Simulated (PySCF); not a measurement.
Trends in electronic spectra. Method used: PySCF, TDDFT CAM-B3LYP/def2-SVPD, vertical, gas phase, core orbitals frozen in the response. Geometries: PBE0-D3(BJ)/def2-SVP; one conformer of each isolated species. Triplets are in the Tamm–Dancoff approximation. Atoms past krypton carry core potentials; spin–orbit coupling is left out. Ions are computed without counter-ions or solvent.

Problem. Rank by computed HOMO energy, lowest first.
A. `CCOC([SiH3])([SiH3])[SiH3]`
B. `CC/C=N\C`
C. `C[CH2][In]([CH3])[CH2]C`
D. `C/C=C\CCl`
E. `[OH][In]([OH])[OH]`
F. `Cc1[cH+]c1F`
G. `O=C([O-])c1cc(F)c(CF)s1`
H. `BrC1CCC1`

Solution. F (-17.53 eV), E (-10.38 eV), H (-9.09 eV), D (-8.79 eV), A (-8.54 eV), B (-8.27 eV), C (-7.74 eV), G (-4.08 eV).

```json
{"SMILES": "Cc1[cH+]c1F", "HOMO (eV)": "-17.53", "S1 (eV)": "7.00", "gap (eV)": "11.40", "f (S1)": "0.000", "LUMO (eV)": "-6.13", "S1 mainly": "H→L (89%)"}
{"SMILES": "[OH][In]([OH])[OH]", "HOMO (eV)": "-10.38", "S1 (eV)": "5.28", "gap (eV)": "9.01", "f (S1)": "0.000", "LUMO (eV)": "-1.37", "S1 mainly": "H-1/H→L (≥91%)"}
{"SMILES": "BrC1CCC1", "HOMO (eV)": "-9.09", "S1 (eV)": "6.23", "gap (eV)": "9.98", "f (S1)": "0.002", "LUMO (eV)": "0.89", "S1 mainly": "H→L (83%)"}
{"SMILES": "C/C=C\\CCl", "HOMO (eV)": "-8.79", "S1 (eV)": "6.63", "gap (eV)": "9.52", "f (S1)": "0.246", "LUMO (eV)": "0.73", "S1 mainly": "H→L (77%)"}
{"SMILES": "CCOC([SiH3])([SiH3])[SiH3]", "HOMO (eV)": "-8.54", "S1 (eV)": "6.34", "gap (eV)": "9.59", "f (S1)": "0.024", "LUMO (eV)": "1.05", "S1 mainly": "H→L+2 (39%)"}
{"SMILES": "CC/C=N\\C", "HOMO (eV)": "-8.27", "S1 (eV)": "4.97", "gap (eV)": "9.34", "f (S1)": "0.002", "LUMO (eV)": "1.07", "S1 mainly": "H→L (69%)"}
{"SMILES": "C[CH2][In]([CH3])[CH2]C", "HOMO (eV)": "-7.74", "S1 (eV)": "4.24", "gap (eV)": "7.56", "f (S1)": "0.000", "LUMO (eV)": "-0.18", "S1 mainly": "H→L (98%)"}
{"SMILES": "O=C([O-])c1cc(F)c(CF)s1", "HOMO (eV)": "-4.08", "S1 (eV)": "4.26", "gap (eV)": "7.35", "f (S1)": "0.000", "LUMO (eV)": "3.27", "S1 mainly": "H→L (75%)"}
```

H and L stand for HOMO and LUMO. A slash joins orbitals within 0.01 eV of each other, whose weights are summed (≥ marks a lower bound).

Run times: 8 timed runs behind this (TDDFT CAM-B3LYP/def2-SVPD; inputs of 7 to 21 atoms) needed 49 s to 8.7 min of wall time each (median 79 s), on one thread of various Arm Neoverse and Intel Xeon processors (where recorded). Some hosts were shared with other jobs.
